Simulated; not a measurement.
Reactions of `[OH][GeH2][GeH3]`.

Gas-phase electronic energies from the program, PBE0-D4/def2-TZVP geometries. CCSD(T)/CBS is the MP2 limit (def2-TZVPP, def2-QZVPP) plus CCSD(T) − MP2 in def2-TZVPP, frozen cores. This one scheme is used for every species, atoms too. Functionals use def2-TZVPP. Open shells (•) are unrestricted, without spin–orbit coupling. For Br, Ge outer-core shells are correlated without core-valence functions, so the limit isn't a true one: a few kJ/mol of doubt a bond, and 10 to 20 or more in all where bonds break to atoms. Scalar relativity is left out up to krypton. One conformer a species, not always the lowest.

| reaction | B2PLYP (kJ/mol) |
| --- | --- |
| `[OH][GeH2][GeH3]` + H₂S → `[OH][GeH2][SH]` + GeH₄ | -33 |
| `[OH][GeH2][GeH3]` + HBr → `[OH][GeH2][Br]` + GeH₄ | -69 |
| `[OH][GeH2][GeH3]` + `F[SiH]1CS1` → `F[Si]1([GeH3])CS1` + `[OH][GeH3]` | 9 |
| `[OH][GeH2][GeH3]` + NH₃ → `[NH2][GeH2][OH]` + GeH₄ | 14 |
| `[OH][GeH2][GeH3]` + `C[SiH2]B(O)Cl` → `[OH][GeH2][GeH2][OH]` + `C[SiH2]BCl` | 126 |
| `[OH][GeH2][GeH3]` + `CC[SiH3]` → `[SiH3]C[CH2][GeH3]` + `[OH][GeH3]` | 49 |
| `[OH][GeH2][GeH3]` + `[OH]`• → `[OH][GeH][GeH3]`• + H₂O | -164 |
| `[OH][GeH2][GeH3]` → `[OH][GeH3]` + `[GeH2]` | 189 |
| `[OH][GeH2][GeH3]` → `[OH][GeH][GeH3]`• + H• | 350 |
| `[OH][GeH2][GeH3]` + `[SiH3][GeH3]` → `[GeH3][SiH2][GeH2][GeH3]` + H₂O | -3 |

(1) Give the CCSD(T)/CBS values in the same order. (Estimate.)

Largest T1 diagnostic: 0.014, for `[OH][GeH][GeH3]`•.

Answers

(1) The program gave: -30, -64, 6, 16, 126, 44, -163, 198, 366, -20 kJ/mol.

Wall-clock times of runs on species here (2 to 14 atoms): PBE0-D4/def2-TZVPP single point (22 runs), 0.2 to 4 s each on 2 to 4 threads, plus one NVIDIA H100 GPU for 2 of the runs; PBE0-D4/def2-TZVP vibrational analysis (19 runs), 0.8 s to 5.2 min each on 2 to 4 threads, plus one NVIDIA H100 GPU for one of the runs. They ran on various AMD EPYC, Arm Neoverse and Intel Xeon processors (where recorded). Some hosts and some GPUs were shared, and the program was a development build.
